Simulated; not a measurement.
Consider the ligand exchange at the Si–O bond: `F[SiH2]O[SiH2]F` + `BC(=C)S` → `BC(=C)S[SiH2]F` + `O[SiH2]F`.

Calculated with an electronic-structure code (gas phase, PBE0-D4/def2-TZVP geometries, no zero-point term in ΔE). CCSD(T)/CBS is the MP2 limit (def2-TZVPP, def2-QZVPP) plus CCSD(T) − MP2 in def2-TZVPP, frozen cores. DFT in def2-TZVPP. B3LYP here is the variant with VWN-RPA as its local correlation; programs differ in this. Each species was taken in one conformer, which may not be the lowest.

`F[SiH2]O[SiH2]F`:

Cartesian coordinates in Å:
```
F 0.006 -1.867 -1.494
Si -0.933 -1.212 -0.387
O -0.096 -0.085 0.424
Si 0.906 1.187 0.510
F 0.457 2.281 -0.558
H -2.079 -0.592 -1.083
H -1.326 -2.274 0.560
H 0.783 1.788 1.853
H 2.283 0.774 0.176
```

`BC(=C)S`:

```xyz
9

B    -1.046    0.101   -0.685
C     0.203    0.058    0.210
C     1.134   -0.884   -0.026
S     0.436    1.207    1.525
H    -1.142   -0.707   -1.561
H    -1.909    0.914   -0.523
H     2.045   -0.986    0.557
H     0.984   -1.587   -0.837
H    -0.705    1.884    1.339
```

`BC(=C)S[SiH2]F`:

Cartesian coordinates in Å:
```
B 1.439 0.134 0.064
C 0.300 -0.855 -0.242
C 0.594 -2.163 -0.320
S -1.362 -0.361 -0.638
Si -1.523 1.554 0.243
F -0.917 2.729 -0.654
H 2.496 -0.319 0.390
H 1.305 1.316 -0.034
H 1.604 -2.496 -0.108
H -0.132 -2.920 -0.603
H -2.979 1.793 0.353
H -0.826 1.589 1.548
```

`O[SiH2]F`:

Z-matrix (Å, degrees):
```
Si
F 1 1.596
O 1 1.630 2 111.0
H 1 1.482 2 106.0 3 121.4
H 1 1.474 2 108.2 3 -116.3
H 3 0.958 1 119.1 2 71.8
```

(1) Is it downhill or uphill in electronic energy at CCSD(T)/CBS, and by how much? (Estimate.)

(2) What do these levels give: r2SCAN-D4, PBE0-D4, ωB97X-V, ωB97M-V, B2PLYP, PBE, r2SCAN, B3LYP, HF/def2-TZVPP, MP2/def2-TZVPP, MP2/CBS(def2), CCSD/CBS(def2)? (Estimate.)

Largest T1 diagnostic among the species: 0.012.

## Answers

(1) The program gave: Uphill: ΔE = +67.8 kJ/mol.

(2) The calculation gave: r2SCAN-D4 63.7, PBE0-D4 56.5, ωB97X-V 66.5, ωB97M-V 65.4, B2PLYP 73.1, PBE 53.7, r2SCAN 64.5, B3LYP 75.1, HF/def2-TZVPP 95.0, MP2/def2-TZVPP 66.5, MP2/CBS(def2) 64.3, CCSD/CBS(def2) 72.8 kJ/mol.

From PBE to PBE0 (25 % exact exchange), in def2-TZVPP and without D4, ΔE moves by +5.9 kJ/mol. The D4 term adds −5.6 kJ/mol with B3LYP and −3.0 kJ/mol with PBE0; it sums over pairs of atoms, weighted by their polarisabilities, and B3LYP, whose exchange is more repulsive, gets the larger term. In def2-TZVPP, CCSD(T) changes the Hartree–Fock value by −25.1 kJ/mol (the triples alone add −5.1 kJ/mol) and MP2 changes it by −28.5 kJ/mol.

Wall times of runs on species here (6 to 12 atoms): PBE0-D4/def2-TZVPP single point (4 runs), 1.4 to 4.2 s each; wB97X-V/def2-TZVPP single point (4 runs), 4.3 to 11 s each; B97M-V/def2-TZVPP single point (3 runs), 4.7 to 12 s each; MP2/def2-QZVPP single point (4 runs), 7.5 to 34 s each; PBE0-D4/def2-TZVP relaxation (4 runs), 12 to 38 s each; CCSD(T)/def2-TZVPP single point (4 runs), 16 s to 5.2 min each. They ran on 2 to 4 threads of Arm Neoverse V2 (where recorded). Some hosts were shared with other jobs. The program was a development build.
